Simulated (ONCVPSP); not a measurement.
## Configuration tests for U (ONCV)

```
Element                 : U (Z = 92)
Generator               : ONCVPSP 4.0.1
Type                    : optimised norm-conserving Vanderbilt (ONCV)
Functional              : PBEsol
Relativity              : scalar-relativistic
Frozen core             : [Xe] 4f14 5d10
Valence charge          : 14
Reference configuration : 5f3 6s2 6p6 6d1 7s1 7p1
Partial waves           : 6s+7s: rc 2.15 bohr, ncon 4, nbas 7, qcut 5.2 1/bohr, 2 projectors; 6p+7p: rc 3.35 bohr, ncon 4, nbas 7, qcut 4.2 1/bohr, 2 projectors; 6d: rc 2.90 bohr, ncon 4, nbas 7, qcut 3.6 1/bohr, 1 projector; 5f: rc 1.25 bohr, ncon 4, nbas 9, qcut 10.2 1/bohr, 2 projectors, debl 1.9 Ha
Local potential         : polynomial inside 0.80 bohr (lpopt 5, dvloc0 6 Ha)
Core correction         : Teter function, fcfact 5.75, rcfact 1.1
```

Energies are relative to the spin-unpolarised reference configuration 5f3 6s2 6p6 6d1 7s1 7p1; without spin polarisation the order of configurations can differ from experiment. Not all tests gave a result: 1 of 4 tests not solved or not reliable.

```tsv
valence configuration	charge	ΔE all-electron (eV)	error AE − PS (meV)
5f3 6s2 6p6 6d1 7s2 7p0	0	-3.229	+1.3
5f3 6s2 6p6 6d1 7s1 7p0	+1	3.517	-2.3
5f3 6s2 6p6 6d1 7s0 7p0	+2	15.550	-7.4
```

Note: ghosts flagged at negative energy: s at -630.9 eV, p at -267.3 eV, d at -129.5 eV, f at -108.4 eV; GHOST(+) flagged for s at 66.9 eV. A true bound ghost makes a file unfit for plane-wave use.

Time and hardware: the ONCVPSP run behind this needed 4.9 s (wall time) on one thread (processor not recorded).
